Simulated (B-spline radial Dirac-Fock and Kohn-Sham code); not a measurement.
Lr⁴⁴⁺: L2-M45M45 lines in intermediate coupling

System: Lr⁴⁴⁺, [Kr] 4d10 4f13.

The run's input, task.json:

```json
{"items": [{
  "Z": 103,
  "q": 44,
  "cfg": [[1, 0, 2], [2, 0, 2], [2, 1, 6], [3, 0, 2], [3, 1, 6], [3, 2, 10], [4, 0, 2], [4, 1, 6], [4, 2, 10], [4, 3, 13]],
  "A": 266,
  "rrms": 5.9465,
  "do": ["binding", "quiet", "double"]
}]}
```

Launch: `python xray_run.py task.json out`

Model: relaxed Dirac-Fock hole states (ΔSCF) with Breit and QED corrections and a finite nucleus. Program: a B-spline atomic structure program. The two-hole levels come from diagonalising the Coulomb interaction among the jj configurations; intensities are independent-particle Coulomb rates. Kinetic energies are from the vacuum level. The model has no electron correlation. Open outer shells are spectators and are not coupled to the holes.

```
kinetic energy (eV)  J  leading jj holes (weight)  leading LS term (weight)  intensity (%)
            16915.0  0                M4M4 (1.00)                ³P0 (0.56)            1.6
            16950.1  2                M4M4 (1.00)                ³F2 (0.65)           18.1
            17240.5  4                M4M5 (1.00)                ¹G4 (0.83)           67.3
            17241.5  1                M4M5 (1.00)                ³P1 (1.00)            1.0
            17248.3  2                M4M5 (1.00)                ³P2 (0.51)            1.3
            17262.7  3                M4M5 (1.00)                ³F3 (1.00)            8.3
            17519.8  0                M5M5 (1.00)                ¹S0 (0.56)            0.1
            17550.1  2                M5M5 (1.00)                ¹D2 (0.48)            1.5
            17562.5  4                M5M5 (1.00)                ³F4 (0.83)            0.8
```

The strongest line, by its leading LS label ¹G4, lies at 17240.5 eV. The mean weight of the leading component is 1.00 in jj and 0.71 in LS coupling, so jj labels describe these levels better.

Values without a named source are computed, but for edge energies of neutral atoms, which are taken from tables.
